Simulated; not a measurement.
Values are calculated unless marked as measured or tabulated.
Fr, configuration [Rn] 7s1. Level of theory: scalar-relativistic Kohn-Sham, LDA (Slater exchange, VWN5 correlation), spin-polarised, spherical densities, point nucleus; open shells are filled with parallel spins first (spin-orbit coupling, left out, can overturn this in heavy ions) (a radial shooting solver on a logarithmic mesh with Libxc functionals).

Unscreened Slater integrals over Kohn-Sham orbitals (cm^-1). They are taken over the spin-up orbitals.

| integral | value |
|---|---|
| F0(7s,7s) | 37178 |
| F0(7s,6p) | 46250 |
| G1(7s,6p) | 4523.2 |
| F0(7s,6s) | 47279 |
| G0(7s,6s) | 1600.1 |
| F0(7s,5d) | 48702 |
| G2(7s,5d) | 1384.3 |
| F0(6p,6p) | 87377 |
| F2(6p,6p) | 47113 |
| F0(6p,6s) | 97098 |
| G1(6p,6s) | 59228 |
| F0(6p,5d) | 108150 |
| F2(6p,5d) | 34141 |
| G1(6p,5d) | 11060 |
| G3(6p,5d) | 10046 |
| F0(6s,6s) | 112320 |
| F0(6s,5d) | 132940 |
| G2(6s,5d) | 24681 |
| F0(5d,5d) | 190950 |
| F2(5d,5d) | 100880 |
| F4(5d,5d) | 68197 |

Run time: the calculation behind this took 0.35 s of wall time on one thread (processor not recorded).
